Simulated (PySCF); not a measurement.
Ga2H8N2, neutral, multiplicity 1. Atoms are numbered in the order given.

```xyz
12

Ga     0.0000     0.0000     1.4814
Ga     0.0000     0.0000    -1.4814
N      0.0000    -1.3853     0.0000
H     -0.8193    -1.9981     0.0000
H      0.8193    -1.9981     0.0000
H      1.3968     0.0000     2.1963
H     -1.3968     0.0000     2.1963
N      0.0000     1.3853     0.0000
H     -0.8193     1.9981     0.0000
H      0.8193     1.9981     0.0000
H      1.3968     0.0000    -2.1963
H     -1.3968     0.0000    -2.1963
```
Charge 0, spin multiplicity 1.

Geometry optimised at TPSSh-D3(BJ)/def2-SVP. The isomer is the one that the SMILES or the coordinates give; other isomers of the formula were not compared.

Level of theory: HF/def2-TZVP (PySCF).

Symmetry labels are those of the subgroup D2h that the program uses (full group D2h).

Task: List the valence orbital energies around the gap with their symmetry. (An estimate is asked for; the answer gives what the named calculation found.)

Result: 
```json
[
 {"orbital": "HOMO−7", "symmetry": "B1g", "energy (eV)": "-17.72"},
 {"orbital": "HOMO−6", "symmetry": "B1u", "energy (eV)": "-16.32"},
 {"orbital": "HOMO−5", "symmetry": "B2u", "energy (eV)": "-13.85"},
 {"orbital": "HOMO−4", "symmetry": "Ag", "energy (eV)": "-13.30"},
 {"orbital": "HOMO−3", "symmetry": "B3g", "energy (eV)": "-12.73"},
 {"orbital": "HOMO−2", "symmetry": "B2g", "energy (eV)": "-11.26"},
 {"orbital": "HOMO−1", "symmetry": "B3u", "energy (eV)": "-11.20"},
 {"orbital": "HOMO", "symmetry": "B1u", "energy (eV)": "-11.07"},
 {"orbital": "LUMO", "symmetry": "B2u", "energy (eV)": "2.43"},
 {"orbital": "LUMO+1", "symmetry": "Ag", "energy (eV)": "3.09"},
 {"orbital": "LUMO+2", "symmetry": "B1u", "energy (eV)": "3.79"},
 {"orbital": "LUMO+3", "symmetry": "B3g", "energy (eV)": "3.91"}
]
```
